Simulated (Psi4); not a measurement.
C$_{3}$F$_{3}$, charge +1, singlet, geometry from GFN2-xTB (a state made from the parent by changing its charge); PBE0/STO-3G in Psi4.

The Psi4 input:
```
memory 2 GB

molecule {
1 1
C     2.40004799    0.01917905    0.08427678
C     1.22799826    0.00981307    0.04312069
C    -0.37850545   -0.00302468   -0.01329108
F    -0.68706059   -0.97816105   -0.80250066
F    -0.76382662   -0.19323094    1.20502668
F    -0.71547332    1.15408036   -0.47859695
}

set {
  basis sto-3g
  guess sap
}

energy('pbe0')
print_variables()
```

Q: What does Psi4 print? Leave out banner, timings and long lists.

A: 
```
   => Loading Basis Set <=

    Name: STO-3G
    Role: ORBITAL
    Keyword: BASIS

         ---------------------------------------------------------
                                   SCF
               by Justin Turney, Rob Parrish, Andy Simmonett
                          and Daniel G. A. Smith
                              RKS Reference
         ---------------------------------------------------------

  ==> Geometry <==

    Molecular point group: c1
    Full point group: C1

    Geometry (in Angstrom), charge = 1, multiplicity = 1:

       Center              X                  Y                   Z               Mass
    ------------   -----------------  -----------------  -----------------  -----------------
         C            2.423306189607     0.019364909532     0.085093483543    12.000000000000
         C            1.251256459607     0.009998929532     0.043937393543    12.000000000000
         C           -0.355247250393    -0.002838820468    -0.012474376457    12.000000000000
         F           -0.663802390393    -0.977975190468    -0.801683956457    18.998403162730
         F           -0.740568420393    -0.193045080468     1.205843383543    18.998403162730
         F           -0.692215120393     1.154266219532    -0.477780246457    18.998403162730

  Running in c1 symmetry.

  Rotational constants: A =      0.19073  B =      0.10345  C =      0.10345 [cm^-1]
  Rotational constants: A =   5717.99959  B =   3101.36455  C =   3101.36455 [MHz]
  Nuclear repulsion =  223.444719701389744

  Charge       = 1
  Multiplicity = 1
  Electrons    = 44
  Nalpha       = 22
  Nbeta        = 22

  ==> Algorithm <==

  SCF Algorithm Type is DF.
  DIIS enabled.
  MOM disabled.
  Fractional occupation disabled.
  Guess Type is SAP.
  Energy threshold   = 1.00e-06
  Density threshold  = 1.00e-06
  Integral threshold = 1.00e-12

  ==> Primary Basis <==

  Basis Set: STO-3G
    Blend: STO-3G
    Number of shells: 18
    Number of basis functions: 30
    Number of Cartesian functions: 30
    Spherical Harmonics?: true
    Max angular momentum: 1

  ==> DFT Potential <==

   => LibXC <=

    Version 7.1.2
    S. Lehtola, C. Steigemann, M. J. T. Oliveira, and M. A. L. Marques,  SoftwareX 7, 1–5 (2018) (10.1016/j.softx.2017.11.002)

   => Composite Functional: PBE0 <=

    PBE0 Hyb-GGA Exchange-Correlation Functional

    C. Adamo and V. Barone,  J. Chem. Phys. 110, 6158 (1999) (10.1063/1.478522)
    M. Ernzerhof and G. E. Scuseria,  J. Chem. Phys. 110, 5029 (1999) (10.1063/1.478401)

    Deriv               =              1
    GGA                 =           TRUE
    Meta                =          FALSE

    Exchange Hybrid     =           TRUE
    MP2 Hybrid          =          FALSE

   => Exchange Functionals <=

    0.7500   Perdew, Burke & Ernzerhof

   => Exact (HF) Exchange <=

    0.2500               HF

   => Correlation Functionals <=

    1.0000   Perdew, Burke & Ernzerhof

   => LibXC Density Thresholds  <==

    XC_HYB_GGA_XC_PBEH:  1.00E-15

   => Molecular Quadrature <=

    Radial Scheme          =       TREUTLER
    Pruning Scheme         =           NONE
    Nuclear Scheme         =       TREUTLER

    Blocking Scheme        =         OCTREE
    BS radius alpha        =              1
    Pruning alpha          =              1
    Radial Points          =             75
    Spherical Points       =            302
    Total Points           =         125846
    Total Blocks           =           1023
    Max Points             =            256
    Max Functions          =             28
    Weights Tolerance      =       1.00E-15

   => Loading Basis Set <=

    Name: (STO-3G AUX)
    Role: JKFIT
    Keyword: DF_BASIS_SCF

  ==> Integral Setup <==

  SCF_SUBTYPE=INCORE selected. In-core MEM_DF algorithm will be used.
  Using in-core AOs.

  ==> MemDFJK: Density-Fitted J/K Matrices <==

    J tasked:                   Yes
    K tasked:                   Yes
    wK tasked:                   No
[...]
    Nuclear Scheme         =       TREUTLER

    Blocking Scheme        =         OCTREE
    BS radius alpha        =              1
    Pruning alpha          =              1
    Radial Points          =             75
    Spherical Points       =            302
    Total Points           =         125846
    Total Blocks           =           1023
    Max Points             =            256
    Max Functions          =             28
    Weights Tolerance      =       1.00E-15

   -------------------------------------------------------
    Irrep   Nso     Nmo     Nalpha   Nbeta   Ndocc  Nsocc
   -------------------------------------------------------
     A         30      30      22      22      22       0
   -------------------------------------------------------
    Total      30      30      22      22      22       0
   -------------------------------------------------------

  ==> Iterations <==

                           Total Energy        Delta E     RMS |[F,P]|

   @DF-RKS iter   1:  -405.99902864062904   -4.05999e+02   4.13467e-02 ADIIS/DIIS
   @DF-RKS iter   2:  -403.22231325057442    2.77672e+00   6.41297e-02 ADIIS/DIIS
   @DF-RKS iter   3:  -407.06965853249432   -3.84735e+00   4.81601e-03 ADIIS/DIIS
   @DF-RKS iter   4:  -406.82658035300739    2.43078e-01   1.95314e-02 ADIIS/DIIS
   @DF-RKS iter   5:  -407.02498874083079   -1.98408e-01   9.68214e-03 ADIIS/DIIS
   @DF-RKS iter   6:  -407.07054715440808   -4.55584e-02   4.61724e-03 ADIIS/DIIS
   @DF-RKS iter   7:  -407.08412644510179   -1.35793e-02   1.11249e-03 ADIIS/DIIS
   @DF-RKS iter   8:  -407.08494214275237   -8.15698e-04   3.76573e-04 ADIIS/DIIS
   @DF-RKS iter   9:  -407.08503423478783   -9.20920e-05   1.17344e-05 DIIS
   @DF-RKS iter  10:  -407.08503428084941   -4.60616e-08   8.29778e-06 DIIS
   @DF-RKS iter  11:  -407.08503431696477   -3.61154e-08   3.97709e-06 DIIS
   @DF-RKS iter  12:  -407.08503432797914   -1.10144e-08   4.23480e-07 DIIS
  Energy and wave function converged.

  ==> Post-Iterations <==

   Electrons on quadrature grid:
      Ntotal   =   44.0000038114 ; deviation = 3.811e-06

    Orbital Energies [Eh]
    ---------------------

    Doubly Occupied:

[...]
      22A     -0.564386

    Virtual:

[...]
    Final Occupation by Irrep:
              A
    DOCC [    22 ]
    NA   [    22 ]
    NB   [    22 ]

  @DF-RKS Final Energy:  -407.08503432797914

   => Energetics <=

    Nuclear Repulsion Energy =            223.4447197013897437
    One-Electron Energy =                -995.3065675731280635
    Two-Electron Energy =                 400.2071171466988631
    DFT Exchange-Correlation Energy =     -35.4303036029396949
    Empirical Dispersion Energy =           0.0000000000000000
    VV10 Nonlocal Energy =                  0.0000000000000000
    Total Energy =                       -407.0850343279791446

Computation Completed

Properties will be evaluated at   0.000000,   0.000000,   0.000000 [a0]

Properties computed using the SCF density matrix

 Multipole Moments:

 ------------------------------------------------------------------------------------
     Multipole            Electronic (a.u.)      Nuclear  (a.u.)        Total (a.u.)
 ------------------------------------------------------------------------------------

 L = 1.  Multiply by 2.5417464519 to convert [e a0] to [Debye]
 Dipole X            :         -0.9807896            1.9778233            0.9970337
 Dipole Y            :         -0.0078562            0.0158050            0.0079488
 Dipole Z            :         -0.0344377            0.0694505            0.0350128
 Magnitude           :                                                    0.9976799

 ------------------------------------------------------------------------------------

  Variable Map:
  ----------------------------------------------------------------------------
[...]
  Array Variable Map:
  ----------------------------------------------------------------------------
[...]
[...]
```
